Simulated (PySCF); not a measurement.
## Electron correlation in Re (rhenium, neutral)

[Xe] 4f14 5d5 6s1 6p1, high-spin 8P determinant (an excited configuration). All numbers are calculated (PySCF 2.14, the spin-free X2C one-electron Hamiltonian (Gaussian nucleus), in x2c-TZVPPall). Frozen: [Xe] 4f14; 7 electrons correlated.

```csv
level,correlation energy (mhartree)
CCSD,-83.72
(T),-1.75
CCSD(T),-85.47
```

Diagnostics: T1 = 0.0068, D1 = 0.0222, largest double amplitude 0.028.

Problem. Is a single reference adequate?

Solution. Yes, within this model without spin-orbit coupling: T1 lies below 0.03 and no double amplitude reaches 0.07.

The basis was made for the ground configuration and has no added diffuse functions, which can raise the energy of the promoted electron.
